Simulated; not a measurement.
The numbers below are computed, except where a source is named.
The barium ion Ba5+, 51 electrons, occupied as [Kr] 4d10 5s2 5p(up 2, down 1) (spins set by hand, not the high-spin state).

Code: a radial shooting solver on a logarithmic mesh with Libxc functionals. Model: scalar-relativistic Kohn-Sham, r2SCAN, spin-polarised, spherical densities, finite nucleus; meta-GGA in the generalised Kohn-Sham scheme; Fermi nuclear charge, rms radius 4.8378 fm.

Energy parts (Ry):
| part | energy |
|---|---|
| total | -16260.7559 |
| kinetic | 17166.3341 |
| electron-nucleus | -39138.6390 |
| Hartree | 6104.1804 |
| exchange-correlation | -392.6314 |

Orbitals (lengths in bohr, moments of r in powers of bohr):
orbital  occ.  eigenvalue (Ry)      <r>      <r^4>
1s up       1        -2747.143  0.02558  2.078e-06
1s down     1        -2747.135  0.02558  2.078e-06
2s up       1        -439.0212   0.1097  0.0003469
2s down     1        -439.0199   0.1097  0.0003469
2p up       3        -393.8725  0.09620  0.0002529
2p down     3        -393.8674  0.09620  0.0002529
3s up       1        -96.40375   0.2913    0.01428
3s down     1        -96.39994   0.2913    0.01428
3p up       3        -81.84118   0.2895    0.01498
3p down     3        -81.83585   0.2895    0.01498
3d up       5        -60.71597   0.2665    0.01272
3d down     5        -60.71026   0.2665    0.01272
4s up       1        -22.33495   0.6735     0.3806
4s down     1        -22.32292   0.6737     0.3805
4p up       3        -17.60288   0.7143     0.5033
4p down     3        -17.59182   0.7142     0.5019
4d up       5        -10.70106   0.7957     0.8798
4d down     5        -10.68607   0.7944     0.8690
5s up       1         -6.21440    1.556      10.28
5s down     1         -6.10480    1.554      10.28
5p up       2         -4.93921    1.727      15.77
5p down     1         -4.82925    1.730      15.96

The highest occupied level is 5p down at -65.705 eV. Summed over all electrons, <r^2> = 28.94 bohr^2, which gives a Langevin (diamagnetic) susceptibility term of -22.9 x 10^-6 cm^3/mol. Spin moment in Bohr magnetons: 1.

The calculation behind this took 0.17 s of wall time on one thread (processor not recorded).
